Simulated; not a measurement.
Start from `COCCOCCOC` and change one atom or group to get `COCCO`.

PBE0-D4/def2-TZVP geometries, multiplicity 1. Each molecule was computed in one conformer, which needn't be the lowest.

```
                                      property  `COCCOCCOC`
         HOMO–LUMO gap (B3LYP/def2-TZVPP) / eV         7.79
       HOMO–LUMO gap (ωB97M-V/def2-TZVPP) / eV        12.21
size of the dipole moment (PBE/def2-TZVPP) / D         1.42
           HOMO energy (B3LYP/def2-TZVPP) / eV        -6.91
          HOMO–LUMO gap (PBE0/def2-TZVPP) / eV         8.33
         LUMO energy (ωB97M-V/def2-TZVPP) / eV         2.70
```

(1) Give the same properties after the change, and the shifts. (Estimate.)

Answers

(1) The calculation gave: 
| property | `COCCO` | shift |
| --- | --- | --- |
| HOMO–LUMO gap (B3LYP/def2-TZVPP) / eV | 8.40 | 0.61 |
| HOMO–LUMO gap (ωB97M-V/def2-TZVPP) / eV | 12.88 | 0.67 |
| size of the dipole moment (PBE/def2-TZVPP) / D | 2.12 | 0.70 |
| HOMO energy (B3LYP/def2-TZVPP) / eV | -7.52 | -0.61 |
| HOMO–LUMO gap (PBE0/def2-TZVPP) / eV | 8.97 | 0.64 |
| LUMO energy (ωB97M-V/def2-TZVPP) / eV | 2.71 | 0.01 |

Dipoles are sizes alone; their direction can turn.

B3LYP here is the variant with VWN-RPA as its local correlation; programs differ in this.

Positive LUMOs are unbound, so they and the gaps depend on the basis.

Wall-clock times of runs on species here (13 to 23 atoms): PBE0-D4/def2-TZVPP single point (2 runs), 4.1 to 5.5 s each on 2 to 5 threads, plus one NVIDIA H100 GPU for one of the runs; PBE0-D4/def2-TZVP relaxation (2 runs), 16 to 36 s each on one NVIDIA H100 GPU, with 2 to 5 threads. The processor was AMD EPYC 7R13. The hosts and some GPUs were shared, and the program was a development build.
